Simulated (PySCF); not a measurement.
CH₈SSi₂, SMILES C[SiH2]S[SiH3]. Atoms are numbered in the order given.

```xyz
12

Si     1.4070     1.1316     0.6597
S      0.4556    -0.7975     0.8313
Si    -0.7811    -0.7825    -0.9525
C     -2.0934     0.5610    -0.8882
H      2.0024     1.3097    -0.6961
H      0.4486     2.2490     0.8991
H      2.4727     1.1674     1.6964
H      0.0821    -0.5985    -2.1556
H     -1.4003    -2.1358    -0.9867
H     -2.7436     0.5042    -1.7769
H     -2.7182     0.4470     0.0112
H     -1.6362     1.5626    -0.8638
```
Charge 0, spin multiplicity 1.

Geometry: B3LYP-D3(BJ)/def2-SVP. The values are those of a single conformer.

These are PBE/def2-TZVP run with PySCF values and carry that method's errors.

Atomic charges (e):

```
atom  Mulliken  meta-Löwdin    IAO  Löwdin
----  --------  -----------  -----  ------
Si1       0.15         0.39   0.49   -0.03
S2       -0.28        -0.37  -0.41    0.26
Si3       0.23         0.55   0.67    0.01
C4       -0.45        -0.59  -0.73   -0.48
H5       -0.01        -0.08  -0.11   -0.03
H6       -0.02        -0.08  -0.11   -0.04
H7       -0.01        -0.06  -0.09   -0.03
H8       -0.02        -0.09  -0.12   -0.03
H9       -0.02        -0.08  -0.10   -0.03
H10       0.14         0.14   0.17    0.13
H11       0.14         0.14   0.17    0.14
H12       0.14         0.14   0.16    0.13
```

Computed Mayer and Wiberg (Löwdin basis) orders of the bonds:
| bond | Mayer | Wiberg |
|---|---|---|
| Si1–S2 | 1.15 | 1.57 |
| S2–Si3 | 1.10 | 1.50 |
| Si3–C4 | 1.00 | 1.27 |
| Si1–H5 | 0.93 | 0.96 |
| Si1–H6 | 0.93 | 0.97 |
| Si1–H7 | 0.94 | 0.97 |
| Si3–H8 | 0.93 | 0.93 |
| Si3–H9 | 0.94 | 0.93 |
| C4–H10 | 0.94 | 0.90 |
| C4–H11 | 0.94 | 0.90 |
| C4–H12 | 0.94 | 0.90 |
